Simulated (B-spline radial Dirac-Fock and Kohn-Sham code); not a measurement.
**Fm⁸³⁺: scattering cross sections and density moments**

System: the Fm⁸³⁺ ion, [Ne] 3s2 3p5.

The computed values come from an atomic code on a B-spline grid: Dirac-Fock densities.

| Property | Result |
| --- | --- |
| Sum of ⟨r⟩ | 1.271 bohr |
| Sum of ⟨r²⟩ | 0.1483 bohr² |
| Sum of ⟨1/r⟩ | 626.16 per bohr |
| Langevin diamagnetic susceptibility | -0.117 × 10⁻⁶ cm³/mol |
| Lamb shielding (α²/3)Σ⟨1/r⟩ | 11110 ppm |

Coherent scattering is the Thomson cross section weighted by f₀², without anomalous dispersion; incoherent scattering is Klein-Nishina weighted by S. The Lamb formula is the non-relativistic shielding expression. Electron correlation is left out. A dash stands where the photon energy is too low for the impulse approximation behind that column.

| hν (keV) | coherent (b) | incoherent (b) | incoherent per electron (b) |
| --- | --- | --- | --- |
| 5 | 190.3 | – | – |
| 8.0478 | 187.2 | – | – |
| 10 | 184.5 | – | – |
| 17.4793 | 170.4 | – | – |
| 30 | 139.4 | – | – |
| 100 | 45.30 | 4.237 | 0.249 |
| 500 | 3.740 | 4.310 | 0.254 |
| 1000 | 1.057 | 3.388 | 0.199 |

Incoherent scattering overtakes coherent scattering between 100 and 500 keV.
